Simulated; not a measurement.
Values are calculated unless marked as measured or tabulated.
Hs13+, 95 electrons, occupied as [Rn] 5f9. Level of theory: Dirac Kohn-Sham, LB94 model potential, spin-unpolarised, spherical densities, finite nucleus; open shells fill j = l - 1/2 first; Fermi nuclear charge, rms radius 5.97 fm (estimated from 0.836 A^(1/3) + 0.57 fm) (a radial shooting solver on a logarithmic mesh with Libxc functionals).

Normalised radial functions P(r) = r R(r) (large component), r in bohr:

r	6s1/2	5f7/2	6p3/2
0.001088	0.1466	0.0000	0.0036
0.001257	0.1562	0.0000	0.0047
0.001452	0.1656	0.0000	0.0061
0.001676	0.1747	0.0000	0.0078
0.001921	0.1825	0.0000	0.0099
0.002218	0.1898	0.0000	0.0127
0.002562	0.1955	0.0000	0.0162
0.002935	0.1989	0.0000	0.0204
0.003389	0.1998	0.0000	0.0258
0.003914	0.1972	0.0000	0.0327
0.004521	0.1903	0.0000	0.0411
0.005179	0.1788	0.0000	0.0509
0.005981	0.1608	0.0001	0.0633
0.006908	0.1358	0.0001	0.0781
0.007978	0.1032	0.0002	0.0956
0.00914	0.0651	0.0003	0.1145
0.01056	0.0175	0.0005	0.1371
0.01219	-0.0368	0.0009	0.1617
0.01408	-0.0954	0.0014	0.1874
0.01613	-0.1518	0.0023	0.2112
0.01863	-0.2077	0.0038	0.2338
0.02151	-0.2533	0.0063	0.2503
0.02465	-0.2800	0.0099	0.2569
0.02846	-0.2831	0.0158	0.2496
0.03287	-0.2531	0.0251	0.2231
0.03796	-0.1854	0.0390	0.1735
0.04349	-0.0875	0.0584	0.1038
0.05023	0.0440	0.0877	0.0080
0.05801	0.1864	0.1289	-0.1026
0.067	0.3123	0.1847	-0.2132
0.07676	0.3859	0.2527	-0.2985
0.08864	0.3853	0.3413	-0.3447
0.1024	0.2849	0.4440	-0.3230
0.1173	0.1027	0.5470	-0.2288
0.1355	-0.1469	0.6493	-0.0574
0.1564	-0.3861	0.7253	0.1556
0.1807	-0.5291	0.7511	0.3533
0.207	-0.5099	0.7077	0.4641
0.239	-0.3017	0.5722	0.4458
0.2761	0.0551	0.3384	0.2673
0.3188	0.4441	0.0186	-0.0362
0.3653	0.7026	-0.3318	-0.3550
0.4218	0.7369	-0.7046	-0.6083
0.4872	0.4797	-1.0220	-0.6682
0.5626	-0.0050	-1.2341	-0.4856
0.6446	-0.5352	-1.3106	-0.1221
0.7444	-1.0048	-1.2594	0.3607
0.8597	-1.2533	-1.0978	0.8042
0.985	-1.2515	-0.8840	1.0774
1.138	-1.0505	-0.6395	1.1555
1.314	-0.7487	-0.4165	1.0312
1.517	-0.4522	-0.2409	0.7792
1.738	-0.2386	-0.1266	0.5123
2.007	-0.1002	-0.0548	0.2758
2.318	-0.0338	-0.0197	0.1217
2.677	-0.0089	-0.0057	0.0430
3.068	-0.0019	-0.0014	0.0128
3.543	-0.0003	-0.0002	0.0027

6s1/2: eigenvalue -336.46 eV, 5 radial nodes at r = 0.0111, 0.0480, 0.125, 0.271, 0.562 bohr, <r> = 0.953 bohr, 90 % of the charge inside 1.33 bohr. 5f7/2: eigenvalue -285.53 eV, 1 radial node at r = 0.321 bohr, <r> = 0.736 bohr, 90 % of the charge inside 1.09 bohr. 6p3/2: eigenvalue -256.20 eV, 4 radial nodes at r = 0.0508, 0.141, 0.314, 0.669 bohr, <r> = 1.16 bohr, 90 % of the charge inside 1.61 bohr.

Timing: the calculation behind this took 0.15 s (wall time) on one thread (processor not recorded).
